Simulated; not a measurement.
Harmonic frequencies (cm⁻¹) at PBE0-D4/def2-TZVP from the program: 102, 135, 144, 162, 190, 216, 536, 556, 562, 584, 640, 673, 728, 790, 852, 908, 920, 1169, 1248, 1453, 1455, 1580, 2110, 2585, 2673, 3055, 3147, 3148, 3555, 3649.

Each molecule was computed in one conformer, which needn't be the lowest.

(1) Which molecule is it?
A. `B[N](C)[GeH3]`
B. `[BH2][GeH]([CH3])[NH2]`
C. `BC[NH][GeH3]`
D. `BC(=O)CO`

Results:

(1) B.

Wall times of runs on species here: PBE0-D4/def2-TZVP vibrational analysis (4 runs), 63 s to 3.2 min each. They ran on 2 to 4 threads of various AMD EPYC and Arm Neoverse processors (where recorded), plus one NVIDIA H100 GPU for one of the runs. Some shared hosts and GPUs; development build.
